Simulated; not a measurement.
Results of a calculation; reference values are marked as such.
Species: Gd16+. Configuration: [Ar] 3d10 4s2 4p4 4d10 4f2 5s2 (not the ground configuration). Level of theory: scalar-relativistic Kohn-Sham, exchange-only r2SCAN, spin-polarised, spherical densities, finite nucleus; open shells are filled with parallel spins first (spin-orbit coupling, left out, can overturn this in heavy ions); meta-GGA in the generalised Kohn-Sham scheme; Fermi nuclear charge, rms radius 5.1569 fm (a radial shooting solver on a logarithmic mesh with Libxc functionals).

X-ray form factor f0, the Fourier transform of the density (f0(0) = 48):

sin(theta)/lambda (1/angstrom),f0 (electrons)
0.05,47.806
0.1,47.235
0.15,46.316
0.2,45.092
0.25,43.620
0.3,41.961
0.4,38.326
0.5,34.615
0.6,31.123
0.8,25.312
1,21.133
1.25,17.650
1.5,15.273
2,11.583

The run behind this needed 0.19 s of wall time on one thread (processor not recorded).
